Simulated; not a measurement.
Isolated molecules relaxed with PBE0-D4/def2-TZVP; ΔE leaves out vibrations. CBS: MP2 limit from def2 TZ/QZ plus the TZ coupled-cluster correction, frozen cores. def2 core potentials past Kr. For Ge, In outer-core shells are correlated without core-valence functions, which leaves a few kJ/mol of doubt a bond. Scalar relativity is left out up to krypton. Each species was taken in one conformer, which may not be the lowest.

Consider the redistribution: `[SiH3][GeH2][SH]` + `C[S][In]([Cl])[Cl]` → `[CH3][GeH]([SiH3])[SH]` + `[SH][In]([Cl])[Cl]`.

| species | CCSD(T)/def2-TZVPP energy (Eh) |
| --- | --- |
| `[SiH3][GeH2][SH]` | -2766.01384 |
| `C[S][In]([Cl])[Cl]` | -1546.64873 |
| `[CH3][GeH]([SiH3])[SH]` | -2805.26818 |
| `[SH][In]([Cl])[Cl]` | -1507.41558 |

(1) Work out ΔE.

Largest T1 diagnostic among the species: 0.013.

Results:

(1) ΔE = (-2805.26818) + (-1507.41558) − (-2766.01384) − (-1546.64873) = -0.02119 Eh = -13.3 kcal/mol. CCSD(T)/CBS gives -12.4 kcal/mol.

In def2-TZVPP, CCSD(T) changes the Hartree–Fock value by −1.4 kcal/mol (the triples alone add +0.1 kcal/mol) and MP2 changes it by −1.8 kcal/mol.

Wall-clock times of runs on species here (5 to 12 atoms): PBE0-D4/def2-TZVPP single point (4 runs), 3.9 to 4.4 s each; PBE0-D4/def2-TZVP vibrational analysis (3 runs), 1.9 to 2.8 min each. They ran on 2 to 4 threads of various AMD EPYC, Arm Neoverse and Intel Xeon processors (where recorded). Some hosts were shared with other jobs. The program was a development build.
